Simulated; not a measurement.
Md91+, configuration [Ne]. All-electron calculation, Dirac Kohn-Sham, exchange-only PBE, spin-unpolarised, spherical densities, finite nucleus; Fermi nuclear charge, rms radius 5.89 fm (estimated from 0.836 A^(1/3) + 0.57 fm). Program: a radial shooting solver on a logarithmic mesh with Libxc functionals.

Unscreened Slater integrals over Kohn-Sham orbitals (cm^-1). Large and small components are both included. Empty in this configuration: 3s1/2.

| integral | value |
|---|---|
| F0(2p3/2,2p3/2) | 4052500 |
| F2(2p3/2,2p3/2) | 1922300 |
| F0(2p3/2,2p1/2) | 4527700 |
| G2(2p3/2,2p1/2) | 1775500 |
| F0(2p3/2,2s1/2) | 4071400 |
| G1(2p3/2,2s1/2) | 2309300 |
| F0(2p3/2,1s1/2) | 5546400 |
| G1(2p3/2,1s1/2) | 838200 |
| F0(2p3/2,3s1/2) | 2163400 |
| G1(2p3/2,3s1/2) | 232790 |
| F0(2p1/2,2p1/2) | 5302900 |
| F0(2p1/2,2s1/2) | 4588800 |
| G1(2p1/2,2s1/2) | 2172300 |
| F0(2p1/2,1s1/2) | 7552400 |
| G1(2p1/2,1s1/2) | 1112800 |
| F0(2p1/2,3s1/2) | 2280800 |
| G1(2p1/2,3s1/2) | 236380 |
| F0(2s1/2,2s1/2) | 4175300 |
| F0(2s1/2,1s1/2) | 6236100 |
| G0(2s1/2,1s1/2) | 897050 |
| F0(2s1/2,3s1/2) | 2189200 |
| G0(2s1/2,3s1/2) | 235650 |
| F0(1s1/2,1s1/2) | 1.8015e+07 |
| F0(1s1/2,3s1/2) | 2700100 |
| G0(1s1/2,3s1/2) | 216810 |
| F0(3s1/2,3s1/2) | 1674100 |

The calculation behind this needed 0.06 s of wall time on one thread (processor not recorded).
